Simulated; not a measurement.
The numbers below are computed, except where a source is named.
W, 74 electrons, occupied as [Xe] 4f14 5d4 6s2.

Level of theory: Dirac Kohn-Sham, LDA (Slater exchange, Perdew-Wang correlation), spin-unpolarised, spherical densities, point nucleus; open shells fill j = l - 1/2 first (a radial shooting solver on a logarithmic mesh with Libxc functionals).

Energy parts (hartree):
total: -16156.4849
kinetic: 18202.6728
electron-nucleus: -40371.2184
Hartree: 6327.6272
exchange-correlation: -315.5666

Orbitals (lengths in bohr, moments of r in powers of bohr; r(90%) holds 90 % of the orbital's charge):
orbital,occ.,eigenvalue (hartree),r(90%),<r^2>,<1/r>,small-component weight
1s1/2,2,-2548.230,0.0334,0.0004634,87.06,7.78e-02
2s1/2,2,-439.5446,0.120,0.007068,21.18,1.76e-02
2p1/2,2,-420.4316,0.106,0.005045,21.15,1.77e-02
2p3/2,4,-370.7688,0.116,0.006246,17.76,1.60e-02
3s1/2,2,-101.1882,0.295,0.04620,7.771,5.80e-03
3p1/2,2,-92.66346,0.287,0.04237,7.689,5.75e-03
3p3/2,4,-81.92745,0.307,0.04897,6.813,5.25e-03
3d3/2,4,-67.53390,0.280,0.03795,6.709,5.14e-03
3d5/2,6,-65.19741,0.286,0.03976,6.503,5.00e-03
4s1/2,2,-20.83194,0.646,0.2286,3.270,1.92e-03
4p1/2,2,-17.29847,0.662,0.2356,3.160,1.83e-03
4p3/2,4,-14.80156,0.710,0.2714,2.853,1.63e-03
4d3/2,4,-8.98973,0.758,0.2958,2.639,1.44e-03
4d5/2,6,-8.52968,0.775,0.3093,2.565,1.39e-03
5s1/2,2,-2.88815,1.54,1.283,1.266,4.29e-04
5p1/2,2,-1.83924,1.72,1.574,1.134,3.52e-04
5p3/2,4,-1.47576,1.88,1.875,1.024,2.99e-04
4f5/2,6,-1.25088,1.00,0.4573,2.101,9.82e-04
4f7/2,8,-1.16853,1.02,0.4731,2.069,9.60e-04
6s1/2,2,-0.21298,4.73,11.55,0.3995,4.80e-05
5d3/2,4,-0.17823,3.29,5.084,0.6553,1.25e-04
5d5/2,0,-0.15184,3.48,5.643,0.6250,1.14e-04
6p1/2,0,-0.06577,6.75,22.54,0.2883,2.36e-05
6p3/2,0,-0.04751,7.57,28.32,0.2566,1.87e-05
7s1/2,0,-0.00145,28.8,358.4,0.08736,2.40e-06

The highest occupied level is 5d3/2 at -4.850 eV. Summed over all electrons, <r^2> = 69.04 bohr^2, which gives a Langevin (diamagnetic) susceptibility term of -54.7 x 10^-6 cm^3/mol.

The run behind this took 0.28 s of wall time on one thread (processor not recorded).
